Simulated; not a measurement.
A geometry optimisation was started from the structure below. Boric acid (intended: SMILES OB(O)O), all coordinates scaled by 1.25.

```xyz
7

O     -1.5186    -1.2087    -0.0755
B     -0.1181    -0.2696    -0.0197
O     -0.2850     1.4304     0.1407
O      1.3729    -1.0740    -0.1253
H     -2.5229    -0.5661     0.0141
H      0.7198     2.0745     0.1976
H      2.3519    -0.3865    -0.1319
```
Charge 0, spin multiplicity 1.

Method: PBE0/def2-TZVP, restricted.

After 8 energy evaluations the energy has fallen by 699.5 kJ/mol and the intended bonds are there. Against the start: Newly counted as bonds: O1–H5 (1.20 → 0.96 Å), O3–H6 (1.19 → 0.96 Å), O4–H7 (1.20 → 0.96 Å). The end point (Cs): a local minimum. It keeps the start's conformation, with one OH turned the other way round from the C3h form, which is boric acid's most stable conformer.

Final geometry:
```xyz
7

O     -1.2144    -0.9763    -0.0613
B     -0.0923    -0.2088    -0.0182
O     -0.2381     1.1527     0.1222
O      1.1008    -0.8678    -0.1197
H     -2.0095    -0.4454     0.0157
H      0.5741     1.6586     0.1489
H      1.8795    -0.3130    -0.0876
```

Bonds are judged by distance (1.2 times the sum of covalent radii, 1.32 for bridging hydrogen, 1.5 where pieces are held stiffly; atoms across a flat four-ring of two O, N, S or halogen bridges, and doubly bridged s-block atoms, are not joined).
